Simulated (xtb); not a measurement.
xtb input (GFN-FF):

```bash
xtb mol.xyz --gfnff --opt tight --chrg 0 --uhf 1
```
mol.xyz:
```
2

C     -0.00000000    -0.00000000    -1.56301822
Br     0.00000000     0.00000000     0.26794598
```

End of the output:

```
         :::::::::::::::::::::::::::::::::::::::::::::::::::::
         ::                     SUMMARY                     ::
         :::::::::::::::::::::::::::::::::::::::::::::::::::::
         :: total energy              -0.136718239259 Eh    ::
         :: gradient norm              0.000001853827 Eh/a0 ::
         ::.................................................::
         :: bond energy               -0.140985687616 Eh    ::
         :: angle energy               0.000000000000 Eh    ::
         :: torsion energy             0.000000000000 Eh    ::
         :: repulsion energy           0.004674066879 Eh    ::
         :: electrostat energy        -0.000000204094 Eh    ::
         :: dispersion energy         -0.000406414427 Eh    ::
         :: HB energy                  0.000000000000 Eh    ::
         :: XB energy                  0.000000000000 Eh    ::
         :: bonded atm energy          0.000000000000 Eh    ::
         :: external energy            0.000000000000 Eh    ::
         :: add. restraining           0.000000000000 Eh    ::
         :: total charge               0.000000000000 e     ::
         :::::::::::::::::::::::::::::::::::::::::::::::::::::

           -------------------------------------------------
          |                Property Printout                |
           -------------------------------------------------

molecular dipole:
                 x           y           z       tot (Debye)
 q only:       -0.000      -0.000      -0.003       0.006
           -------------------------------------------------
          |                Geometry Summary                 |
           -------------------------------------------------

      molecular mass/u    :       91.9142637
   center of mass at/Å    :       -0.0000000      -0.0000000       0.0299818
  moments of inertia/u·Å² :       -0.5974797E-65   0.3513765E+02   0.3513765E+02
rotational constants/cm⁻¹ :       -0.2821457E+67   0.4797598E+00   0.4797598E+00

optimized geometry written to: xtbopt.xyz

           -------------------------------------------------
          | TOTAL ENERGY               -0.136718239259 Eh   |
          | GRADIENT NORM               0.000001853827 Eh/α |
           -------------------------------------------------
########################################################################
[WARNING] Runtime exception occurred
-1- gfnff_setup: Could not read topology file.
########################################################################

------------------------------------------------------------------------
------------------------------------------------------------------------
 total:
 SCF:
 ANC optimizer:
```
